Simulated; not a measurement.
## Nudged elastic band run: C3H5Si, charge +1

The input (input.yaml):

```yaml
crystal:
  periodic: [false, false, false]
  atoms:
    - { symbol: C, position_ang: [0.213266, 1.606532, -2.112535] }
    - { symbol: C, position_ang: [0.359522, 0.998443, -1.072373] }
    - { symbol: Si, position_ang: [0.584593, 0.130485, 0.43169] }
    - { symbol: C, position_ang: [-0.581738, -1.137074, 1.030948] }
    - { symbol: H, position_ang: [0.08429, 2.144672, -3.033382] }
    - { symbol: H, position_ang: [1.778939, 0.477438, 1.212248] }
    - { symbol: H, position_ang: [-1.408374, -1.304652, 0.337404] }
    - { symbol: H, position_ang: [-0.047295, -2.081682, 1.19834] }
    - { symbol: H, position_ang: [-0.983203, -0.834163, 2.00765] }
total_charge: 1
basis:
  gaussian: { orbitals: "6-31G*" }
hamiltonian:
  xc: cam_b3lyp
neb:
  order_check: false
  images: 7
  f_tol: 0.03
  max_iterations: 60
  final_atoms:
    - { symbol: C, position_ang: [0.3890439, 1.30836865, -1.35785222] }
    - { symbol: C, position_ang: [1.05793533, 0.45599302, -0.77967879] }
    - { symbol: Si, position_ang: [-1.13508336, 0.57824166, -0.16764456] }
    - { symbol: C, position_ang: [-0.59592835, -0.83099619, 0.97770031] }
    - { symbol: H, position_ang: [0.12642867, 2.1133299, -2.02652776] }
    - { symbol: H, position_ang: [1.73507593, -0.25331219, -0.34060547] }
    - { symbol: H, position_ang: [-0.24162583, -1.72409122, 0.45166813] }
    - { symbol: H, position_ang: [0.16213887, -0.53673875, 1.71214059] }
    - { symbol: H, position_ang: [-1.49798515, -1.11079588, 1.53078977] }
  initial_path:
    images:
      - { positions_ang: [[0.213266, 1.606532, -2.112535], [0.359522, 0.998443, -1.072373], [0.584593, 0.130485, 0.43169], [-0.581738, -1.137074, 1.030948], [0.08429, 2.144672, -3.033382], [1.778939, 0.477438, 1.212248], [-1.408374, -1.304652, 0.337404], [-0.047295, -2.081682, 1.19834], [-0.983203, -0.834163, 2.00765]] }
      - { positions_ang: [[0.2559558, 1.60968629, -2.06356849], [0.38527738, 1.00423219, -1.02172667], [0.58655761, 0.13019464, 0.50261468], [-0.59158422, -1.15881678, 1.06149804], [0.14195309, 2.14353587, -2.98329029], [1.71105593, 0.57226851, 0.9093942], [-1.39192795, -1.32676386, 0.34018176], [-0.06350648, -2.10411716, 1.23514931], [-1.03378115, -0.87022069, 2.01973747]] }
      - { positions_ang: [[0.2986456, 1.61284058, -2.01460198], [0.41103276, 1.01002139, -0.97108033], [0.58852221, 0.12990428, 0.57353936], [-0.60143044, -1.18055957, 1.09204807], [0.19961619, 2.14239973, -2.93319859], [1.64317285, 0.66709902, 0.6065404], [-1.3754819, -1.34887572, 0.34295951], [-0.07971797, -2.12655233, 1.27195861], [-1.0843593, -0.90627838, 2.03182494]] }
      - { positions_ang: [[0.3413354, 1.61599486, -1.96563547], [0.43678814, 1.01581058, -0.920434], [0.59048682, 0.12961391, 0.64446403], [-0.61127665, -1.20230235, 1.12259811], [0.25727928, 2.1412636, -2.88310688], [1.57528978, 0.76192954, 0.3036866], [-1.35903586, -1.37098758, 0.34573727], [-0.09592945, -2.14898749, 1.30876792], [-1.13493745, -0.94233608, 2.04391242]] }
      - { positions_ang: [[0.38402519, 1.61914915, -1.91666896], [0.46254352, 1.02159978, -0.86978766], [0.59245143, 0.12932355, 0.71538871], [-0.62112287, -1.22404513, 1.15314814], [0.31494237, 2.14012747, -2.83301517], [1.5074067, 0.85676005, 0.00083279], [-1.34258981, -1.39309944, 0.34851502], [-0.11214094, -2.17142266, 1.34557723], [-1.1855156, -0.97839377, 2.05599989]] }
      - { positions_ang: [[0.38527987, 1.54145403, -1.77696477], [0.61139148, 0.88019809, -0.84726044], [0.16056773, 0.24155308, 0.49463039], [-0.61482424, -1.1257829, 1.10928618], [0.26781395, 2.13342808, -2.63139332], [1.56432401, 0.57924199, -0.08452677], [-1.06734882, -1.47584738, 0.3743033], [-0.04357099, -1.76275168, 1.43721807], [-1.26363299, -1.0114943, 1.92469736]] }
      - { positions_ang: [[0.38653455, 1.4637589, -1.63726059], [0.76023943, 0.7387964, -0.82473322], [-0.27131597, 0.35378261, 0.27387207], [-0.60852561, -1.02752066, 1.06542423], [0.22068552, 2.12672868, -2.42977147], [1.62124131, 0.30172393, -0.16988634], [-0.79210782, -1.55859533, 0.40009158], [0.02499896, -1.3540807, 1.52885891], [-1.34175037, -1.04459482, 1.79339483]] }
      - { positions_ang: [[0.38778923, 1.38606377, -1.49755641], [0.90908738, 0.59739471, -0.80220601], [-0.70319966, 0.46601213, 0.05311376], [-0.60222698, -0.92925842, 1.02156227], [0.17355709, 2.12002929, -2.22814962], [1.67815862, 0.02420587, -0.25524591], [-0.51686683, -1.64134327, 0.42587986], [0.09356892, -0.94540973, 1.62049975], [-1.41986776, -1.07769535, 1.6620923]] }
      - { positions_ang: [[0.3890439, 1.30836865, -1.35785222], [1.05793533, 0.45599302, -0.77967879], [-1.13508336, 0.57824166, -0.16764456], [-0.59592835, -0.83099619, 0.97770031], [0.12642867, 2.1133299, -2.02652776], [1.73507593, -0.25331219, -0.34060547], [-0.24162583, -1.72409122, 0.45166813], [0.16213887, -0.53673875, 1.71214059], [-1.49798515, -1.11079588, 1.53078977]] }
```

Launched with:

```bash
$ dft run input.yaml --threads 2 --pin off --max-ram 3072MiB --backend cpu --events-out ev --progress --plain --runs-dir out
```

Output, in part (warnings, iteration lines):

```
NEB end point (image 0): max|allowed force component| = 9.205e-3 eV/Å (the criterion of neb.relax_end_points is 1.000e-2)
NEB end point (image 8): max|allowed force component| = 2.143e-2 eV/Å (the criterion of neb.relax_end_points is 1.000e-2)
NEB iter   1: max|band force component| = 1.339e1 eV/Å  barrier→ = 10.3945 eV  barrier← = 9.4843 eV  Δτ_max = 0.2000 Å  (270 SCF iters)
NEB iter   2: max|band force component| = 5.379e0 eV/Å  barrier→ = 5.1575 eV  barrier← = 4.2472 eV  Δτ_max = 0.1982 Å  (257 SCF iters)
NEB iter   3: max|band force component| = 3.244e0 eV/Å  barrier→ = 4.4321 eV  barrier← = 3.5219 eV  Δτ_max = 0.2000 Å  (255 SCF iters)
NEB iter   4: max|band force component| = 2.002e0 eV/Å  barrier→ = 4.2462 eV  barrier← = 3.3359 eV  Δτ_max = 0.1980 Å  (254 SCF iters)
NEB iter   5: max|band force component| = 2.261e0 eV/Å  barrier→ = 4.3135 eV  barrier← = 3.4032 eV  Δτ_max = 0.0993 Å  (246 SCF iters)
NEB iter   6: max|band force component| = 2.082e0 eV/Å  barrier→ = 3.6844 eV  barrier← = 2.7741 eV  Δτ_max = 0.1007 Å  (245 SCF iters)
NEB iter   7: max|band force component| = 1.496e0 eV/Å  barrier→ = 3.0029 eV  barrier← = 2.0926 eV  Δτ_max = 0.1021 Å  (240 SCF iters)
NEB iter   8: max|band force component| = 1.954e0 eV/Å  barrier→ = 2.9428 eV  barrier← = 2.0325 eV  Δτ_max = 0.0508 Å  (232 SCF iters)
NEB iter   9: max|band force component| = 1.198e0 eV/Å  barrier→ = 3.0226 eV  barrier← = 2.1123 eV  Δτ_max = 0.0504 Å  (236 SCF iters)
NEB iter  10: max|band force component| = 6.141e-1 eV/Å  barrier→ = 3.1276 eV  barrier← = 2.2173 eV  Δτ_max = 0.1014 Å  (230 SCF iters)
NEB iter  11: max|band force component| = 1.383e0 eV/Å  barrier→ = 3.4829 eV  barrier← = 2.5726 eV  Δτ_max = 0.0504 Å  (224 SCF iters)
NEB iter  12: max|band force component| = 1.891e0 eV/Å  barrier→ = 3.6366 eV  barrier← = 2.7264 eV  CI = image 4  Δτ_max = 0.1007 Å  (227 SCF iters)
NEB iter  13: max|band force component| = 1.530e0 eV/Å  barrier→ = 3.6269 eV  barrier← = 2.7166 eV  CI = image 4  Δτ_max = 0.1964 Å  (227 SCF iters)
NEB iter  14: max|band force component| = 1.597e0 eV/Å  barrier→ = 3.4481 eV  barrier← = 2.5379 eV  CI = image 4  Δτ_max = 0.1008 Å  (241 SCF iters)
NEB iter  15: max|band force component| = 9.491e-1 eV/Å  barrier→ = 3.3896 eV  barrier← = 2.4793 eV  CI = image 4  Δτ_max = 0.1974 Å  (236 SCF iters)
NEB iter  16: max|band force component| = 7.880e-1 eV/Å  barrier→ = 3.3042 eV  barrier← = 2.3939 eV  CI = image 4  Δτ_max = 0.1976 Å  (230 SCF iters)
NEB iter  17: max|band force component| = 2.190e0 eV/Å  barrier→ = 3.2660 eV  barrier← = 2.3558 eV  CI = image 4  Δτ_max = 0.1006 Å  (239 SCF iters)
NEB iter  18: max|band force component| = 5.159e-1 eV/Å  barrier→ = 3.2612 eV  barrier← = 2.3509 eV  CI = image 4  Δτ_max = 0.1982 Å  (232 SCF iters)
NEB iter  19: max|band force component| = 7.929e-1 eV/Å  barrier→ = 3.2396 eV  barrier← = 2.3293 eV  CI = image 4  Δτ_max = 0.1009 Å  (231 SCF iters)
NEB iter  20: max|band force component| = 5.261e-1 eV/Å  barrier→ = 3.2219 eV  barrier← = 2.3116 eV  CI = image 4  Δτ_max = 0.1021 Å  (233 SCF iters)
NEB iter  21: max|band force component| = 2.762e-1 eV/Å  barrier→ = 3.2006 eV  barrier← = 2.2903 eV  CI = image 4  Δτ_max = 0.1002 Å  (232 SCF iters)
NEB iter  22: max|band force component| = 2.968e-1 eV/Å  barrier→ = 3.1796 eV  barrier← = 2.2693 eV  CI = image 4  Δτ_max = 0.0500 Å  (228 SCF iters)
NEB iter  23: max|band force component| = 6.355e-1 eV/Å  barrier→ = 3.1704 eV  barrier← = 2.2601 eV  CI = image 4  Δτ_max = 0.0250 Å  (228 SCF iters)
NEB iter  24: max|band force component| = 4.856e-1 eV/Å  barrier→ = 3.1662 eV  barrier← = 2.2559 eV  CI = image 4  Δτ_max = 0.0250 Å  (229 SCF iters)
NEB iter  25: max|band force component| = 2.359e-1 eV/Å  barrier→ = 3.1624 eV  barrier← = 2.2521 eV  CI = image 4  Δτ_max = 0.0501 Å  (227 SCF iters)
NEB iter  26: max|band force component| = 5.165e-1 eV/Å  barrier→ = 3.1568 eV  barrier← = 2.2465 eV  CI = image 4  Δτ_max = 0.0251 Å  (228 SCF iters)
NEB iter  27: max|band force component| = 1.341e-1 eV/Å  barrier→ = 3.1551 eV  barrier← = 2.2449 eV  CI = image 4  Δτ_max = 0.0505 Å  (233 SCF iters)
NEB iter  28: max|band force component| = 4.519e-1 eV/Å  barrier→ = 3.1533 eV  barrier← = 2.2430 eV  CI = image 4  Δτ_max = 0.0251 Å  (226 SCF iters)
NEB iter  29: max|band force component| = 2.223e-1 eV/Å  barrier→ = 3.1524 eV  barrier← = 2.2422 eV  CI = image 4  Δτ_max = 0.0501 Å  (234 SCF iters)
NEB iter  30: max|band force component| = 4.084e-1 eV/Å  barrier→ = 3.1519 eV  barrier← = 2.2416 eV  CI = image 4  Δτ_max = 0.0251 Å  (228 SCF iters)
NEB iter  31: max|band force component| = 1.730e-1 eV/Å  barrier→ = 3.1516 eV  barrier← = 2.2413 eV  CI = image 4  Δτ_max = 0.0499 Å  (226 SCF iters)
NEB iter  32: max|band force component| = 2.814e-1 eV/Å  barrier→ = 3.1513 eV  barrier← = 2.2410 eV  CI = image 4  Δτ_max = 0.0251 Å  (224 SCF iters)
NEB iter  33: max|band force component| = 2.158e-1 eV/Å  barrier→ = 3.1511 eV  barrier← = 2.2408 eV  CI = image 4  Δτ_max = 0.0125 Å  (221 SCF iters)
NEB iter  34: max|band force component| = 1.652e-1 eV/Å  barrier→ = 3.1509 eV  barrier← = 2.2407 eV  CI = image 4  Δτ_max = 0.0251 Å  (202 SCF iters)
NEB iter  35: max|band force component| = 1.656e-1 eV/Å  barrier→ = 3.1508 eV  barrier← = 2.2406 eV  CI = image 4  Δτ_max = 0.0125 Å  (224 SCF iters)
NEB iter  36: max|band force component| = 6.851e-2 eV/Å  barrier→ = 3.1509 eV  barrier← = 2.2406 eV  CI = image 4  Δτ_max = 0.0125 Å  (209 SCF iters)
NEB iter  37: max|band force component| = 1.217e-1 eV/Å  barrier→ = 3.1508 eV  barrier← = 2.2406 eV  CI = image 4  Δτ_max = 0.0063 Å  (202 SCF iters)
NEB iter  38: max|band force component| = 4.715e-2 eV/Å  barrier→ = 3.1508 eV  barrier← = 2.2406 eV  CI = image 4  Δτ_max = 0.0125 Å  (187 SCF iters)
NEB iter  39: max|band force component| = 3.679e-2 eV/Å  barrier→ = 3.1508 eV  barrier← = 2.2406 eV  CI = image 4  Δτ_max = 0.0125 Å  (189 SCF iters)
NEB iter  40: max|band force component| = 9.752e-2 eV/Å  barrier→ = 3.1508 eV  barrier← = 2.2405 eV  CI = image 4  Δτ_max = 0.0063 Å  (187 SCF iters)
NEB iter  41: max|band force component| = 7.929e-2 eV/Å  barrier→ = 3.1508 eV  barrier← = 2.2405 eV  CI = image 4  Δτ_max = 0.0063 Å  (180 SCF iters)
NEB iter  42: max|band force component| = 1.623e-1 eV/Å  barrier→ = 3.1508 eV  barrier← = 2.2405 eV  CI = image 4  Δτ_max = 0.0031 Å  (177 SCF iters)
NEB iter  43: max|band force component| = 3.952e-2 eV/Å  barrier→ = 3.1508 eV  barrier← = 2.2405 eV  CI = image 4  Δτ_max = 0.0063 Å  (176 SCF iters)
NEB iter  44: max|band force component| = 4.379e-2 eV/Å  barrier→ = 3.1508 eV  barrier← = 2.2405 eV  CI = image 4  Δτ_max = 0.0031 Å  (176 SCF iters)
NEB iter  45: max|band force component| = 4.081e-2 eV/Å  barrier→ = 3.1508 eV  barrier← = 2.2405 eV  CI = image 4  Δτ_max = 0.0063 Å  (168 SCF iters)
NEB iter  46: max|band force component| = 4.144e-2 eV/Å  barrier→ = 3.1508 eV  barrier← = 2.2405 eV  CI = image 4  Δτ_max = 0.0125 Å  (175 SCF iters)
NEB iter  47: max|band force component| = 6.200e-2 eV/Å  barrier→ = 3.1508 eV  barrier← = 2.2405 eV  CI = image 4  Δτ_max = 0.0063 Å  (181 SCF iters)
NEB iter  48: max|band force component| = 4.057e-2 eV/Å  barrier→ = 3.1508 eV  barrier← = 2.2405 eV  CI = image 4  Δτ_max = 0.0125 Å  (171 SCF iters)
NEB iter  49: max|band force component| = 4.112e-2 eV/Å  barrier→ = 3.1508 eV  barrier← = 2.2405 eV  CI = image 4  Δτ_max = 0.0063 Å  (167 SCF iters)
NEB iter  50: max|band force component| = 4.819e-2 eV/Å  barrier→ = 3.1508 eV  barrier← = 2.2405 eV  CI = image 4  Δτ_max = 0.0063 Å  (157 SCF iters)
NEB iter  51: max|band force component| = 5.464e-2 eV/Å  barrier→ = 3.1508 eV  barrier← = 2.2405 eV  CI = image 4  Δτ_max = 0.0031 Å  (163 SCF iters)
NEB iter  52: max|band force component| = 4.792e-2 eV/Å  barrier→ = 3.1508 eV  barrier← = 2.2405 eV  CI = image 4  Δτ_max = 0.0063 Å  (155 SCF iters)
NEB iter  53: max|band force component| = 4.869e-2 eV/Å  barrier→ = 3.1508 eV  barrier← = 2.2405 eV  CI = image 4  Δτ_max = 0.0125 Å  (161 SCF iters)
NEB iter  54: max|band force component| = 8.985e-2 eV/Å  barrier→ = 3.1508 eV  barrier← = 2.2405 eV  CI = image 4  Δτ_max = 0.0063 Å  (167 SCF iters)
NEB iter  55: max|band force component| = 5.834e-2 eV/Å  barrier→ = 3.1508 eV  barrier← = 2.2405 eV  CI = image 4  Δτ_max = 0.0063 Å  (157 SCF iters)
NEB iter  56: max|band force component| = 5.368e-2 eV/Å  barrier→ = 3.1508 eV  barrier← = 2.2405 eV  CI = image 4  Δτ_max = 0.0125 Å  (157 SCF iters)
NEB iter  57: max|band force component| = 6.614e-2 eV/Å  barrier→ = 3.1508 eV  barrier← = 2.2405 eV  CI = image 4  Δτ_max = 0.0063 Å  (161 SCF iters)
NEB iter  58: max|band force component| = 4.856e-2 eV/Å  barrier→ = 3.1508 eV  barrier← = 2.2405 eV  CI = image 4  Δτ_max = 0.0063 Å  (154 SCF iters)
NEB iter  59: max|band force component| = 5.215e-2 eV/Å  barrier→ = 3.1508 eV  barrier← = 2.2405 eV  CI = image 4  Δτ_max = 0.0063 Å  (153 SCF iters)
NEB iter  60: max|band force component| = 5.178e-2 eV/Å  barrier→ = 3.1508 eV  barrier← = 2.2405 eV  CI = image 4  Δτ_max = 0.0031 Å  (154 SCF iters)
Error: NEB band did not converge after 60 iterations: max|band force component| = 5.18e-2 eV/Å (threshold 3.0e-2); raise `neb.max_iterations` in a new run, which can start from the last band evaluated (`neb.initial_path`, with `crystal.atoms` and `neb.final_atoms` set to its first and last images), …
```

It did not converge within its limit. The band didn't meet its force threshold, so its energies are provisional: the largest band force was still 0.05 eV/Å, and over the last iterations the top stayed at 3.15 eV. The orbitals stay closed-shell, which can raise the energy where a bond breaks towards radicals; this wasn't checked here.

Final band (atoms are numbered from 1 in the order of the input):

| image | path coordinate (Å) | energy (kcal/mol) | C2–Si3 (Å) | Si3–H6 (Å) | C1–Si3 (Å) |
| --- | --- | --- | --- | --- | --- |
| 0 | 0.00 | 0.0 | 1.75 | 1.47 | 2.96 |
| 1 | 0.85 | 0.1 | 1.75 | 1.47 | 2.96 |
| 2 | 1.71 | 0.8 | 1.75 | 1.47 | 2.95 |
| 3 | 2.56 | 21.0 | 1.74 | 1.46 | 2.87 |
| 4 | 3.41 | 72.7 | 1.87 | 1.66 | 3.06 |
| 5 | 4.90 | 36.8 | 2.20 | 2.50 | 3.14 |
| 6 | 6.39 | 30.2 | 2.47 | 2.93 | 2.66 |
| 7 | 7.89 | 22.6 | 2.31 | 3.02 | 2.09 |
| 8 | 9.39 | 21.0 | 2.28 | 2.99 | 2.07 |

Run time: 12 min on 2 threads of Arm Neoverse V1, with other jobs on the host, peak memory 0.19 GiB.
